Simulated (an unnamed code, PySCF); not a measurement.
Reaction R1 + R2 → P1, each structure at its B3LYP-D3(BJ)/def2-TZVP stationary point, reached from a drawn start; harmonic modes at that level show minima.
P1, CH5O (SMILES C.[OH]) (charge 0, multiplicity 2):
| atom | x (Å) | y (Å) | z (Å) |
|---|---|---|---|
| C | -0.2076 | -0.1007 | -0.8272 |
| H | 0.8523 | -0.3485 | -0.8709 |
| H | -0.3401 | 0.9762 | -0.9252 |
| H | -0.7279 | -0.6037 | -1.6413 |
| H | -0.6260 | -0.4376 | 0.1227 |
| O | 0.2581 | -0.0997 | 2.2703 |
| H | 0.7910 | 0.6143 | 1.8713 |
R1: CH4 (SMILES C), charge 0, multiplicity 1.
R2, OH (SMILES [OH]) (charge 0, multiplicity 2):
```json
[
 {"atom": "O", "x (Å)": "0.0000", "y (Å)": "0.0000", "z (Å)": "0.4884"},
 {"atom": "H", "x (Å)": "0.0000", "y (Å)": "0.0000", "z (Å)": "-0.4884"}
]
```

P less R. No zero-point or thermal terms; singlets are restricted closed shells; open shells are unrestricted; no spin–orbit coupling. One arrangement of each flexible species, with no search for the lowest. No counterpoise correction.

Correlated levels freeze the cores. CBS: X⁻³ extrapolation of the correlation energy, Hartree–Fock from the larger set.

The values were computed with the unnamed code; PySCF for the D3/D4 terms. No computed number here is a measurement.

What reaction energy does BHLYP-D4/def2-TZVPPD give?

-24 meV

What reaction energy does B2PLYP-D4/def2-TZVPPD give?

-24 meV

What is the computed reaction energy (MP2/CBS(aug-cc-pVTZ, aug-cc-pVQZ) + ΔCCSD(T)/aug-cc-pVDZ)?

-31 meV
